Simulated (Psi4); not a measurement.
Psi4 was given this input:
```
memory 2 GB

molecule mol {
-1 1
  C     1.977736    0.377320    0.065767
  O     1.177883   -0.604949   -0.517433
  C    -0.195462   -0.214792   -0.665832
  C    -1.029956    0.046890    0.642368
  O    -2.293632    0.244987    0.406115
  H     1.893106    1.333914   -0.472780
  H     1.719518    0.553920    1.116502
  H     3.010689    0.022326    0.005997
  H    -0.662249   -1.044708   -1.200936
  H    -0.248754    0.683221   -1.301808
  H    -0.793921   -0.852562    1.318700
  H    -0.506309    0.927078    1.171055
}

set basis sto-3g
set reference rhf

energy('ccsd(t)')
print_variables()
```

**Question.** What number of basis functions does CCSD(T)/STO-3G (Psi4) give?

**Answer.** 32

**Question.** What coupled-cluster correlation energy (without the perturbative part) does CCSD(T)/STO-3G give?

**Answer.** -0.2853 Eh

**Question.** Predict the nuclear repulsion energy from CCSD(T)/STO-3G.

**Answer.** 181.2758 Eh

**Question.** What MP2 correlation energy does CCSD(T)/STO-3G give?

**Answer.** -0.2215 Eh

A gas-phase anion may not be bound at this level; its values then depend on the basis.
